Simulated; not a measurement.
## Nudged elastic band run: HfAl₁₆Cl₄

Input:

```yaml
crystal:
  lattice:
    - [8.1, 0.0, 0.0]
    - [0.0, 5.727565, 0.0]
    - [0.0, 0.0, 18.295674]
  atoms:
    - { symbol: Al, position: [0.25, 0.25, 0.0546577] }
    - { symbol: Al, position: [0.75, 0.25, 0.0546577] }
    - { symbol: Al, position: [0.25, 0.75, 0.0546577] }
    - { symbol: Al, position: [0.75, 0.75, 0.0546577] }
    - { symbol: Al, position: [-7.524e-05, -2.861e-05, 0.12463812] }
    - { symbol: Al, position: [0.50007071, -2.881e-05, 0.12463652] }
    - { symbol: Al, position: [0.00011254, 0.49994991, 0.12472406] }
    - { symbol: Al, position: [0.49988489, 0.49994927, 0.12472487] }
    - { symbol: Al, position: [0.24999269, 0.24996278, 0.20316899] }
    - { symbol: Al, position: [0.74999378, 0.25003385, 0.2031415] }
    - { symbol: Al, position: [0.24999247, 0.74977912, 0.20319188] }
    - { symbol: Al, position: [0.74999406, 0.74982484, 0.203164] }
    - { symbol: Al, position: [-6.254e-05, -6.864e-05, 0.27312021] }
    - { symbol: Al, position: [0.50004661, -6.905e-05, 0.27311712] }
    - { symbol: Al, position: [-0.00016126, 0.49986888, 0.2732574] }
    - { symbol: Al, position: [0.50014331, 0.49986783, 0.27325761] }
    - { symbol: Hf, position: [0.24984339, 0.72572408, 0.58136879] }
    - { symbol: Cl, position: [0.01492639, 0.49590906, 0.58017935] }
    - { symbol: Cl, position: [0.48474781, 0.49586515, 0.58057867] }
    - { symbol: Cl, position: [0.25028676, 0.95961703, 0.47818789] }
    - { symbol: Cl, position: [0.24940456, 0.95312313, 0.68589675] }
basis:
  ecutwfc: 420.0
kpoints:
  mp_grid: { grid: [2, 3, 1] }
hamiltonian:
  xc: pbe
  pseudopotentials: { kind: paw, paw: { folder: soft_1 } }
scf:
  occupations: { method: gaussian, width: 0.1 }
  lower_state_search: "off"
neb:
  images: 5
  f_tol: 0.05
  initial_path: idpp
  max_iterations: 27
  constraints: [{ sites: [0, 1, 2, 3] }]
  final_atoms:
    - { symbol: Al, position: [0.25, 0.25, 0.0546577] }
    - { symbol: Al, position: [0.75, 0.25, 0.0546577] }
    - { symbol: Al, position: [0.25, 0.75, 0.0546577] }
    - { symbol: Al, position: [0.75, 0.75, 0.0546577] }
    - { symbol: Al, position: [0.00011254, -5.01e-05, 0.12472406] }
    - { symbol: Al, position: [0.49988489, -5.074e-05, 0.12472487] }
    - { symbol: Al, position: [-7.524e-05, 0.49997138, 0.12463812] }
    - { symbol: Al, position: [0.50007071, 0.49997118, 0.12463652] }
    - { symbol: Al, position: [0.24999247, 0.24977911, 0.20319188] }
    - { symbol: Al, position: [0.74999406, 0.24982483, 0.203164] }
    - { symbol: Al, position: [0.24999269, 0.74996277, 0.20316899] }
    - { symbol: Al, position: [0.74999378, 0.75003384, 0.2031415] }
    - { symbol: Al, position: [-0.00016126, -0.00013113, 0.2732574] }
    - { symbol: Al, position: [0.50014331, -0.00013218, 0.27325761] }
    - { symbol: Al, position: [-6.254e-05, 0.49993135, 0.27312021] }
    - { symbol: Al, position: [0.50004661, 0.49993094, 0.27311712] }
    - { symbol: Hf, position: [0.24984339, 1.22572407, 0.58136879] }
    - { symbol: Cl, position: [0.01492639, 0.99590905, 0.58017935] }
    - { symbol: Cl, position: [0.48474781, 0.99586514, 0.58057867] }
    - { symbol: Cl, position: [0.25028676, 1.45961702, 0.47818789] }
    - { symbol: Cl, position: [0.24940456, 1.45312312, 0.68589675] }
  order_check: true
```

Run as:

```bash
$ dft run input.yaml --threads 2 --pin off --max-ram 5120MiB --backend cpu --events-out ev --progress --plain --runs-dir out
```

Output, in part (warnings, iteration lines):

```
NEB end point (image 6): max|allowed force component| = 3.837e-3 eV/Å (the criterion of neb.relax_end_points is 1.000e-2)
NEB iter   1: max|band force component| = 3.475e0 eV/Å  barrier→ = 0.4724 eV  barrier← = 0.4724 eV  Δτ_max = 0.2000 Å  (86 SCF iters)
NEB iter   2: max|band force component| = 9.861e-1 eV/Å  barrier→ = 0.0522 eV  barrier← = 0.0522 eV  Δτ_max = 0.0837 Å  (50 SCF iters)
NEB iter   3: max|band force component| = 3.326e-1 eV/Å  barrier→ = 0.0129 eV  barrier← = 0.0129 eV  CI = image 3  Δτ_max = 0.0349 Å  (43 SCF iters)
NEB iter   4: max|band force component| = 7.663e-2 eV/Å  barrier→ = 0.0008 eV  barrier← = 0.0008 eV  CI = image 4  Δτ_max = 0.0167 Å  (33 SCF iters)
NEB iter   5: max|band force component| = 8.200e-2 eV/Å  barrier→ = 0.0007 eV  barrier← = 0.0007 eV  CI = image 5  Δτ_max = 0.0285 Å  (27 SCF iters)
NEB iter   6: max|band force component| = 4.247e-3 eV/Å  barrier→ = 0.0007 eV  barrier← = 0.0007 eV  CI = image 5  CI's point: of a kind that is not told: the force calls were inconclusive, a negative curvature could not be distinguished from the path's own, the only one lies far off the path, or fixed occupations may fill a level only in part  Δτ_max = 0.0000 Å  (405 SCF iters)
```

It converged. The top lies less than 8 meV above the higher end, about what the thresholds resolve: the motion is nearly free. By the program's own check the climbing image is of a kind that is not told: the force calls were inconclusive, a negative curvature could not be distinguished from the path's own, the only one lies far off the path, or fixed occupations may fill a level only in part (lowest curvatures found: -0.05 and -0.00 eV/Å²). Limits of this set-up: coarse k mesh, slab without dipole correction, no dispersion correction for a molecule that may bind weakly.

Final band:

```
image  path coordinate (Å)  energy (eV)
    0                 0.00        0.000
    1                 1.06       -0.001
    2                 2.13       -0.001
    3                 3.19        0.000
    4                 4.26        0.001
    5                 5.32        0.001
    6                 6.41        0.000
```

Time of the run: 15 min on 2 threads of Arm Neoverse V2, with other jobs on the host, peak memory 2.1 GiB.
